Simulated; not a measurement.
Reactions of C3H5AlO, SMILES `C=[C]1O[CH2][AlH]1`.

Isolated molecules relaxed with PBE0-D4/def2-TZVP; ΔE leaves out vibrations. CBS: MP2 limit from def2 TZ/QZ plus the TZ coupled-cluster correction, frozen cores. This one scheme is used for every species, atoms too. DFT in def2-TZVPP. Open shells (•) are unrestricted, without spin–orbit coupling. Spin–orbit coupling would lower the free atoms: a little for Al, C, O. Each species was taken in one conformer, which may not be the lowest. Close contacts that the SMILES don't draw, and that count in the energies: Al···O 2.41 Å in `C=[C]1O[CH2][AlH]1`.

```
                                     reaction  CCSD(T)/CBS(def2) (kcal/mol)
    `C=[C]1O[CH2][AlH]1` → `C#C[O][AlH][CH3]`                         -31.6
 `C=[C]1O[CH2][AlH]1` → `C=[C]1[O][Al]1[CH3]`                             ?
 `C=[C]1O[CH2][AlH]1` → `C1=[CH][AlH][CH2]O1`                             ?
  `C=[C]1O[CH2][AlH]1` → `C[C]1=[C](O)[AlH]1`                          -3.3
`C=[C]1O[CH2][AlH]1` → Al• + 3 C• + 5 H• + O•                         911.4
  `C=[C]1O[CH2][AlH]1` → `O=[C]1C[CH2][AlH]1`                         -16.1
```

Task: Fill in the missing values. (Best estimate.)

Result: The calculation gave: `C=[C]1O[CH2][AlH]1` → `C=[C]1[O][Al]1[CH3]`: -30.0 kcal/mol; `C=[C]1O[CH2][AlH]1` → `C1=[CH][AlH][CH2]O1`: -22.4 kcal/mol.

Largest T1 diagnostic: 0.018, for Al•.

Wall times of runs on species here (10 atoms): PBE0-D4/def2-TZVPP single point (6 runs), 2.9 to 4.9 s each; PBE0-D4/def2-TZVP relaxation (6 runs), 31 s to 2.2 min each; PBE0-D4/def2-TZVP vibrational analysis (6 runs), 2.4 to 4.2 min each; CCSD(T)/def2-TZVPP single point (6 runs), 2.6 to 11 min each. They ran on 2 threads of various Arm Neoverse and Intel Xeon processors. The hosts were shared with other jobs. The program was a development build.
